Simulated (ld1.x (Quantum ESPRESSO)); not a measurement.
Pseudopotential generation for lawrencium: TM, PBE, scalar-relativistic.

Lr (Z = 103), norm-conserving Troullier–Martins (Kleinman–Bylander form), made with ld1.x (Quantum ESPRESSO) 7.5 (PBE, scalar-relativistic). Core [Rn] 5f14, reference 6d1 7s2 7p0. Waves: 7p (bound, empty): rc 4.05 bohr; 6d (bound): rc 2.60 bohr; 7s (bound): rc 3.20 bohr. Local part: the s channel. Core correction: a·sin(br)/r model core inside 2.00 bohr.

Poles of the logarithmic derivatives, all-electron (AE) and pseudo (PS). s: poles at -0.1, 2.7 (AE) and -0.1, 2.3, 4.8 (PS) Ry. p: poles at 0.8, 3.9 (AE) and 0.7, 3.0 (PS) Ry. d: poles at 0.1, 2.1 (AE) and 0.1, 2.2 (PS) Ry. Test radius 4.41 bohr.

- Cutoffs needed: 12 Ry and 18 Ry (the cutoffs (Ry, on a coarse ladder) from which the occupation-weighted sum of valence levels, in a spherical-Bessel basis at the reference potential, stays within 10 and 1 mRy of its value at 400 Ry)
- Ghost test: no extra level below or beside the all-electron valence levels (p, d, s, f tested) (spherical-Bessel basis up to 400 Ry, 20 bohr box)
- Largest excitation error: -101 meV (all-electron minus pseudo) for 6d1 7s0 7p0, out of 7 test configurations

The run behind this took 2.1 s of wall time on one thread (processor not recorded).
